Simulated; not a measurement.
Input (wB97X/def2-TZVPD):

Input:
```yaml
crystal:
  periodic: [false, false, false]
  atoms:
    - {symbol: Sn, position_ang: [-0.22632255, -0.10713605, -0.18719715]}
    - {symbol: O, position_ang: [1.25384322, 0.49019374, 1.01936476]}
    - {symbol: H, position_ang: [1.28538196, 1.43525240, 1.20493941]}
basis:
  gaussian:
    orbitals: def2-TZVPD
hamiltonian:
  xc: {name: wB97X}
total_charge: -1
magnetization: {spin_polarized: true, initial_magnetization: 2}
```

Output:

```
Functional definition: wB97X
integrals: 0.04 GiB planned
684 factors; their error is unknown
integrals: 0.07 GiB planned
211 factors; integrals over basis functions are off by at most 2.1e-5 eV
mean field: 0.51 GiB planned
mean field evaluation 1: about -7894.9352 eV, gradient 1.8e1 eV
mean field evaluation 2: about -7895.0793 eV, gradient 2.3e1 eV
mean field evaluation 4: about -7896.7272 eV, gradient 1.3e0 eV
mean field evaluation 8: about -7896.7415 eV, gradient 6.3e-2 eV
mean field evaluation 16: about -7896.7922 eV, gradient 4.1e-4 eV
mean field -7896.79215696 eV, -290.2017591305 hartree, gradient 5.1e-5 eV, S^2 2.004231; 0 other end points of the search recorded, 0 dependent functions left out
reference -7896.79213838 eV, -290.2017584475 hartree; 17, 15 occupied and 88, 90 virtual orbitals, 684 factors
Total energy: -7896.79213838 eV, -290.2017584475 hartree
```

This state (charge -1, triplet) is run at the relaxed geometry of the species with charge 0 and multiplicity 2.
